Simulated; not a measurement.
Species: Po LIX. Configuration: [Ar] 3d8.

Calculated with a radial shooting solver on a logarithmic mesh with Libxc functionals: Dirac Kohn-Sham, LB94 model potential, spin-unpolarised, spherical densities, finite nucleus; open shells fill j = l - 1/2 first; Fermi nuclear charge, rms radius 5.5628 fm.

Energy parts (eV):
| part | energy |
|---|---|
| kinetic | 627231.52 |
| electron-nucleus | -1223662.25 |
| Hartree | 79435.81 |
(The LB94 potential has no energy functional, so no total or exchange-correlation energy is given.)

Orbitals (lengths in bohr, moments of r in powers of bohr; <r^-3> diverges for s and p1/2; r(max) is where P^2 peaks):
orbital,occ.,eigenvalue (eV),r(max),<r^-3>,small-component weight
1s1/2,2,-97059.97,0.009473,-,1.03e-01
2s1/2,2,-20493.61,0.05533,-,2.41e-02
2p1/2,2,-19884.96,0.04024,-,2.43e-02
2p3/2,4,-17392.21,0.04819,25830,2.12e-02
3s1/2,2,-7477.032,0.1536,-,8.59e-03
3p1/2,2,-7211.320,0.1425,-,8.55e-03
3p3/2,4,-6614.386,0.1577,6610,7.71e-03
3d3/2,4,-6197.754,0.1211,1180,7.57e-03
3d5/2,4,-6067.532,0.1252,953.5,7.35e-03

The highest occupied level is 3d5/2 at -6067.5 eV. The electron density at the nucleus is 3.194e+06 e/bohr^3. The density falls to 0.001 e/bohr^3 at r = 0.55 bohr. For comparison, the ionisation energy in NIST's Atomic Spectra Database is 6084 eV (theoretical). In exact Kohn-Sham theory the highest level is minus the ionisation energy; the functional's error, spin-orbit coupling or QED terms that a run lacks, the filling of open shells and the uncertainty of a tabulated value can all part the two.

Beside tabulated values, note that spin-unpolarised runs miss the spin-polarisation part of the exchange energy of open shells.

Run time: the calculation behind this took 0.05 s on one thread (processor not recorded).
